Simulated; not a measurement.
Reactions of CH7GaSSi, SMILES `[SiH3][CH2][GaH][SH]`.

Calculated with an electronic-structure code (gas phase, PBE0-D4/def2-TZVP geometries, no zero-point term in ΔE). CCSD(T)/CBS is the MP2 limit (def2-TZVPP, def2-QZVPP) plus CCSD(T) − MP2 in def2-TZVPP, frozen cores. This one scheme is used for every species. DFT in def2-TZVPP. def2 core potentials past Kr. For Ga, Sn outer-core shells are correlated without core-valence functions, which leaves a few kJ/mol of doubt a bond. Scalar relativity is left out up to krypton. One conformer a species, not always the lowest.

```csv
reaction,r2SCAN-D4 (kJ/mol),ωB97X-V (kJ/mol),ωB97M-V (kJ/mol)
`[SiH3][CH2][GaH][SH]` + `BO` → `BOC[SiH3]` + `[SH][GaH2]`,110,104,108
`[SiH3][CH2][GaH][SH]` + `[NH2][Zn][OH]` → `[NH2][Zn][O][SiH3]` + `[CH3][GaH][SH]`,-99,-102,-101
`[SiH3][CH2][GaH][SH]` + `N=C(O)CO` → `OC/C(O)=N\[SiH3]` + `[CH3][GaH][SH]`,-44,-42,-43
`[SiH3][CH2][GaH][SH]` + `NB(N)O` → `NB(N)O[SiH3]` + `[CH3][GaH][SH]`,-87,-88,-87
`[SiH3][CH2][GaH][SH]` + `OC(O)(O)F` → `OC(O)(F)O[SiH3]` + `[CH3][GaH][SH]`,-77,-79,-79
`[SiH3][CH2][GaH][SH]` + `OC(O)(O)O` → `OC(O)(O)O[SiH3]` + `[CH3][GaH][SH]`,-72,-74,-73
`[SiH3][CH2][GaH][SH]` + `C[SiH2]Cl` → `[SiH3]CC[SiH2]Cl` + `[SH][GaH2]`,69,62,64
`[SiH3][CH2][GaH][SH]` + `[NH2][SnH3]` → `[SiH3][NH][SnH3]` + `[CH3][GaH][SH]`,-47,-50,-49
`[SiH3][CH2][GaH][SH]` + CH₃OH → `C[O][GaH][SH]` + `C[SiH3]`,-62,-60,-57
```

Question: Give the CCSD(T)/CBS values in the same order. (Estimate.)

Answer: The calculation gave: 119, -99, -38, -85, -76, -71, 72, -49, -53 kJ/mol.

Largest T1 diagnostic: 0.017, for `[NH2][Zn][OH]`.

Wall times of runs on species here (5 to 14 atoms): PBE0-D4/def2-TZVPP single point (22 runs), 0.65 to 7 s each on 2 to 4 threads, plus one NVIDIA H100 GPU for 2 of the runs; PBE0-D4/def2-TZVP vibrational analysis (16 runs), 13 s to 3.2 min each on 2 to 4 threads. They ran on various AMD EPYC, Arm Neoverse and Intel Xeon processors (where recorded). Some hosts and some GPUs were shared, and the program was a development build.
